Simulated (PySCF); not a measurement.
A survey of $^{19}$F NMR shifts

No relativistic terms, a single conformation, isolated molecule, averaged over atoms made equivalent by symmetry, fast rotation or ring inversion. GFN2-xTB structure; GIAO PBE0/pcSseg-1 shieldings; PySCF 2.14.0 with density-fitted response routines.

Shieldings were converted by a linear fit to measured shifts: $^{19}$F: δ = 146.13 − 0.903σ +14.6 on sp3 carbon (rms 6.0 ppm, 223 shifts, 7.0 ppm with the 5 outliers that the fit left out vs CFCl3, solution or neat liquid). Occasional misses reach two or three times the rms, and more in compound classes unlike the fitted ones.

(1) Give the $^{19}$F shifts of `CC(=O)[C@@H](F)[C@@H]1O[C@H]1F`, `CCO[C@@]1(F)COC=C1F`, `CO[C@]1(F)COC=C1F`.

(2) Order these by $^{19}$F shift, lowest first.
A. CO[C@@H]1C[C@@H](F)O1
B. CO[C@@H](C=O)CF
C. C=COCOCF

Results:

(1) 
```
                                                         compound                    environment  δ (ppm)
   [CH3:1][C:2](=[O:3])[C@@H:4]([F:5])[C@@H:6]1[O:7][C@H:8]1[F:9]  F9: fluorine on an sp3 carbon   -156.4
   [CH3:1][C:2](=[O:3])[C@@H:4]([F:5])[C@@H:6]1[O:7][C@H:8]1[F:9]  F5: fluorine on an sp3 carbon   -192.2
[CH3:1][CH2:2][O:3][C@@:4]1([F:5])[CH2:6][O:7][CH:8]=[C:9]1[F:10]  F5: fluorine on an sp3 carbon   -100.6
[CH3:1][CH2:2][O:3][C@@:4]1([F:5])[CH2:6][O:7][CH:8]=[C:9]1[F:10]          F10: vinylic fluorine   -187.5
         [CH3:1][O:2][C@:3]1([F:4])[CH2:5][O:6][CH:7]=[C:8]1[F:9]  F4: fluorine on an sp3 carbon   -105.0
         [CH3:1][O:2][C@:3]1([F:4])[CH2:5][O:6][CH:7]=[C:8]1[F:9]           F9: vinylic fluorine   -187.0
```

(2) B (-219.3 ppm, fluorine on an sp3 carbon), C (-165.1 ppm, fluorine on an sp3 carbon), A (-110.2 ppm, fluorine on an sp3 carbon).

Timing: 6 timed runs behind this (PBE0/pcSseg-1 NMR shielding; inputs of 14 to 18 atoms) took 16 to 53 s of wall time each (median 37 s), on one thread of various Arm Neoverse processors. The hosts were shared, so the times are rough.
